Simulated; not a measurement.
Ideal-gas functions of C$_{2}$H$_{3}$ClSi, SMILES `[SiH3]C#CCl` at 800 K and 1 bar, from a frequency run at PBE0-D4/def2-TZVP.

Molar mass 90.58 g/mol, point group C3v (symmetry number 3), electronic degeneracy 1, moments of inertia 5.922, 378.115, 378.115 u Å². Harmonic wavenumbers (cm⁻¹, unscaled): 129, 129, 389, 389, 443, 678, 678, 922, 942, 942, 959, 2239, 2243, 2244, 2268.

Use S(trans) = R[1.5 ln M + 2.5 ln T − 1.1517]; rotational temperatures θ = 24.2544 K / I; S(rot) = R[ln(√π/σ · √(T³/θAθBθC)) + 1.5]; for each mode x = 1.438777 ν̃/T, S = R[x/(eˣ − 1) − ln(1 − e⁻ˣ)] and H = RT x/(eˣ − 1); 1 cm⁻¹ = 0.0119627 kJ/mol; R = 8.31446 J/(mol·K).

**Question.** By hand: the entropy, in J/(mol·K).

**Answer.** Translation 185.6. Rotation: θ = 4.0956, 0.0641, 0.0641 K, giving 108.4. Vibration, mode by mode: 20.48, 20.48, 11.45, 11.45, 10.42, 7.16, 7.16, 5.00, 4.86, 4.86, 4.74, 0.76, 0.75, 0.75, 0.73, in all 111.1. Electronic 0.0. Sum 405.1 J/(mol·K).

**Question.** By hand: H − E and G − E in kJ/mol, counted from the electronic energy.

**Answer.** Zero-point energy ½ × 15594 × 0.0119627 = 93.3; thermal vibration 44.2; translation, rotation and pV give 4 RT = 26.6. H − E = 164.1 kJ/mol, and G − E = 164.1 − 800 × 405.1/1000 = -160.0 kJ/mol.

Vibration gives 27 % of the entropy, 41.0 J/(mol·K) of it from the modes under 150 cm⁻¹: soft modes count most, and the harmonic formula is weakest for them.

Wall times of runs on this molecule (7 atoms): PBE0-D4/def2-TZVP relaxation, 39 s; PBE0-D4/def2-TZVP vibrational analysis, 77 s. They ran on 4 threads (processor not recorded). The program was a development build.
